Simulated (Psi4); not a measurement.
H2B3O3, charge +1, singlet, geometry from GFN2-xTB (a state made from the parent by changing its charge); CCSD/STO-3G (Psi4).

The Psi4 input:
```
memory 2 GB

molecule mol {
1 1
  B     0.723876    0.903928   -0.383448
  O     1.414317   -0.118652   -0.124398
  B     0.569999   -1.200438    0.331952
  O    -0.728071   -0.909167    0.385670
  B    -1.348093    0.228806    0.080216
  O    -0.476233    1.290069   -0.372519
  H     1.079105   -2.208776    0.607274
  H    -2.488117    0.449296    0.139100
}

set basis sto-3g
set reference rhf

energy('ccsd')
print_variables()
```

Write the output that Psi4 gives for this input, abridged.


```
   => Loading Basis Set <=

    Name: STO-3G
    Role: ORBITAL
    Keyword: BASIS

         ---------------------------------------------------------
                                   SCF
               by Justin Turney, Rob Parrish, Andy Simmonett
                          and Daniel G. A. Smith
                              RHF Reference
         ---------------------------------------------------------

  ==> Geometry <==

    Molecular point group: c1
    Full point group: C1

    Geometry (in Angstrom), charge = 1, multiplicity = 1:

       Center              X                  Y                   Z               Mass
    ------------   -----------------  -----------------  -----------------  -----------------
         B            0.707710430429     0.883741579716    -0.374884841047    11.009305360000
         O            1.398151430429    -0.138838420284    -0.115834841047    15.994914619570
         B            0.553833430429    -1.220624420284     0.340515158953    11.009305360000
         O           -0.744236569571    -0.929353420284     0.394233158953    15.994914619570
         B           -1.364258569571     0.208619579716     0.088779158953    11.009305360000
         O           -0.492398569571     1.269882579716    -0.363955841047    15.994914619570
         H            1.062939430429    -2.228962420284     0.615837158953     1.007825032230
         H           -2.504282569571     0.429109579716     0.147663158953     1.007825032230

  Running in c1 symmetry.

  Rotational constants: A =      0.23190  B =      0.19404  C =      0.10564 [cm^-1]
  Rotational constants: A =   6952.23789  B =   5817.23548  C =   3167.14744 [MHz]
  Nuclear repulsion =  196.581709252474610

  Charge       = 1
  Multiplicity = 1
  Electrons    = 40
  Nalpha       = 20
  Nbeta        = 20

  ==> Algorithm <==

  SCF Algorithm Type is PK.
  DIIS enabled.
  MOM disabled.
  Fractional occupation disabled.
  Guess Type is SAD.
  Energy threshold   = 1.00e-08
  Density threshold  = 1.00e-08
  Integral threshold = 1.00e-12

  ==> Primary Basis <==

  Basis Set: STO-3G
    Blend: STO-3G
    Number of shells: 20
    Number of basis functions: 32
    Number of Cartesian functions: 32
    Spherical Harmonics?: true
    Max angular momentum: 1

  ==> Integral Setup <==

  Using in-core PK algorithm.
   Calculation information:
      Number of atoms:                   8
      Number of AO shells:              20
      Number of primitives:             60
      Number of atomic orbitals:        32
      Number of basis functions:        32

      Integral cutoff                 1.00e-12
      Number of threads:                 1

  Performing in-core PK
  Using 279312 doubles for integral storage.
  We computed 20533 shell quartets total.
  Whereas there are 22155 unique shell quartets.

  ==> DiskJK: Disk-Based J/K Matrices <==

    J tasked:                  Yes
    K tasked:                  Yes
    wK tasked:                  No
    Schwarz Cutoff:          1E-12

  Minimum eigenvalue in the overlap matrix is 2.2397725055E-01.
  Reciprocal condition number of the overlap matrix is 9.1312197256E-02.
    Using symmetric orthogonalization.

  ==> Pre-Iterations <==

  SCF Guess: Superposition of Atomic Densities via on-the-fly atomic UHF (no occupation information).

   -------------------------
    Irrep   Nso     Nmo
   -------------------------
     A         32      32
   -------------------------
    Total      32      32
   -------------------------

  ==> Iterations <==

                        Total Energy        Delta E     RMS |[F,P]|

   @RHF iter SAD:  -292.70905578396167   -2.92709e+02   0.00000e+00
   @RHF iter   1:  -295.74749510613060   -3.03844e+00   1.41171e-02 ADIIS/DIIS
   @RHF iter   2:  -295.87473143828237   -1.27236e-01   5.02162e-03 ADIIS/DIIS
   @RHF iter   3:  -295.88869986593733   -1.39684e-02   7.11210e-04 ADIIS/DIIS
   @RHF iter   4:  -295.88912121573344   -4.21350e-04   1.44505e-04 ADIIS/DIIS
   @RHF iter   5:  -295.88914249175093   -2.12760e-05   5.70378e-05 DIIS
   @RHF iter   6:  -295.88914639149073   -3.89974e-06   1.36347e-05 DIIS
   @RHF iter   7:  -295.88914662868495   -2.37194e-07   2.77126e-06 DIIS
   @RHF iter   8:  -295.88914663903051   -1.03456e-08   4.54624e-07 DIIS
   @RHF iter   9:  -295.88914663932263   -2.92118e-10   6.92816e-08 DIIS
   @RHF iter  10:  -295.88914663932997   -7.33280e-12   1.63466e-08 DIIS
   @RHF iter  11:  -295.88914663933070   -7.38964e-13   3.37573e-09 DIIS
  Energy and wave function converged.

  ==> Post-Iterations <==

    Orbital Energies [Eh]
    ---------------------

    Doubly Occupied:

[...]
    Virtual:

[...]
    Final Occupation by Irrep:
              A
    DOCC [    20 ]
    NA   [    20 ]
    NB   [    20 ]

  @RHF Final Energy:  -295.88914663933070

   => Energetics <=

    Nuclear Repulsion Energy =            196.5817092524746101
    One-Electron Energy =                -786.2171684657455444
    Two-Electron Energy =                 293.7463125739402017
    Total Energy =                       -295.8891466393307041

Computation Completed

Properties will be evaluated at   0.000000,   0.000000,   0.000000 [a0]

Properties computed using the SCF density matrix

 Multipole Moments:

 ------------------------------------------------------------------------------------
     Multipole            Electronic (a.u.)      Nuclear  (a.u.)        Total (a.u.)
 ------------------------------------------------------------------------------------

 L = 1.  Multiply by 2.5417464519 to convert [e a0] to [Debye]
 Dipole X            :          1.7785512           -1.2524847            0.5260665
 Dipole Y            :          2.2209367           -1.5640190            0.6569176
 Dipole Z            :         -0.9421247            0.6634593           -0.2786655
 Magnitude           :                                                    0.8865332

 ------------------------------------------------------------------------------------

[...]
	Starting second half-transformation.
	Two-electron integral transformation complete.
	(VV|OV)...
	Starting second half-transformation.
	Two-electron integral transformation complete.
	(VV|VV)...
	Starting second half-transformation.
	Two-electron integral transformation complete.
	Frozen core energy     =      0.00000000000000

	Size of irrep 0 of <ab|cd> integrals:      0.021 (MW) /      0.166 (MB)
	Total:                                     0.021 (MW) /      0.166 (MB)

	Size of irrep 0 of <ia|bc> integrals:      0.035 (MW) /      0.276 (MB)
	Total:                                     0.035 (MW) /      0.276 (MB)

	Size of irrep 0 of tijab amplitudes:       0.058 (MW) /      0.461 (MB)
	Total:                                     0.058 (MW) /      0.461 (MB)

	Nuclear Rep. energy          =    196.58170925247461
	SCF energy                   =   -295.88914663933070
	One-electron energy          =   -786.21716846847448
	Two-electron energy          =    293.74631257666925
	Reference energy             =   -295.88914663933065

            **************************
            *                        *
            *        CCENERGY        *
            *                        *
            **************************

    Nuclear Rep. energy (wfn)     =  196.581709252474610
    SCF energy          (wfn)     = -295.889146639330704
    Reference energy    (file100) = -295.889146639330647

    Input parameters:
    -----------------
    Wave function   =     CCSD
    Reference wfn   =     RHF
    Brueckner       =     No
    Maxiter         =     50
    R_Convergence   =     1.0e-07
    E_Convergence   =     1.0e-06
    Restart         =     Yes
    DIIS            =     Yes
    AO Basis        =     NONE
    ABCD            =     NEW
    Cache Level     =     2
    Cache Type      =     LOW
    Print Level     =     1
    Num. of threads =     1
    # Amps to Print =     10
    Print MP2 Amps? =     No
    Analyze T2 Amps =     No
    Print Pair Ener =     No
    Local CC        =     No
    SCS-MP2         =     False
    SCSN-MP2        =     False
    SCS-CCSD        =     False

MP2 correlation energy -0.2585752051584826
                Solving CC Amplitude Equations
                ------------------------------
  Iter             Energy              RMS        T1Diag      D1Diag    New D1Diag    D2Diag
  ----     ---------------------    ---------   ----------  ----------  ----------   --------
     0        -0.258575205158483    0.000e+00    0.000000    0.000000    0.000000    0.120900
     1        -0.264678551457808    1.095e-01    0.015297    0.056733    0.056733    0.116498
     2        -0.283736039699428    3.726e-02    0.016508    0.058963    0.058963    0.128789
     3        -0.289042492551328    2.117e-02    0.020251    0.076114    0.076114    0.132876
     4        -0.289467122878489    6.677e-03    0.021124    0.080241    0.080241    0.133593
     5        -0.289554530668121    3.448e-03    0.021570    0.083394    0.083394    0.133816
     6        -0.289566506755668    1.204e-03    0.021707    0.084667    0.084667    0.133676
     7        -0.289548230080893    4.726e-04    0.021746    0.085203    0.085203    0.133533
     8        -0.289549978324787    1.636e-04    0.021750    0.085375    0.085375    0.133513
     9        -0.289552542953219    5.882e-05    0.021751    0.085428    0.085428    0.133513
    10        -0.289551584090899    2.542e-05    0.021752    0.085452    0.085452    0.133513
    11        -0.289551692322718    8.411e-06    0.021752    0.085455    0.085455    0.133514
    12        -0.289551088922555    2.959e-06    0.021752    0.085458    0.085458    0.133513
    13        -0.289550965833333    1.005e-06    0.021752    0.085458    0.085458    0.133513
    14        -0.289550961383533    3.997e-07    0.021752    0.085458    0.085458    0.133513
    15        -0.289550949638456    1.885e-07    0.021752    0.085458    0.085458    0.133513
    16        -0.289550953316166    6.468e-08    0.021752    0.085458    0.085458    0.133513

    Iterations converged.

    Largest TIA Amplitudes:
             19   0         0.0683779956
             16   2         0.0605773474
             17   1        -0.0600881731
             13   3         0.0456922938
             14   0        -0.0370908240
             12   0        -0.0316633715
             13   2         0.0258952708
             16   3        -0.0251999038
             12   6         0.0165433055
             12   4         0.0128123893

    Largest TIjAb Amplitudes:
     16  16   3   3        -0.0454896398
     16  16   2   2        -0.0380694015
     13  13   2   2        -0.0349991980
     17  17   1   1        -0.0337494198
     16  17   1   2         0.0324254578
     17  16   2   1         0.0324254578
     17  17   3   3        -0.0318947266
     19  19   0   0        -0.0318355378
     17  17   2   2        -0.0284281006
     16  16   2   3         0.0273559301

    SCF energy       (wfn)                    = -295.889146639330704
    Reference energy (file100)                = -295.889146639330647

    Opposite-spin MP2 correlation energy      =   -0.195044329508461
    Same-spin MP2 correlation energy          =   -0.063530875650021
    Singles MP2 correlation energy            =   -0.000000000000000
    MP2 correlation energy                    =   -0.258575205158483
      * MP2 total energy                      = -296.147721844489126

    Opposite-spin CCSD correlation energy     =   -0.228534693583254
    Same-spin CCSD correlation energy         =   -0.061016259732912
    Singles CCSD correlation energy           =    0.000000000000000
    CCSD correlation energy                   =   -0.289550953316166
      * CCSD total energy                     = -296.178697592646813

  Variable Map:
  ----------------------------------------------------------------------------
[...]
  Array Variable Map:
  ----------------------------------------------------------------------------
[...]
[...]
```
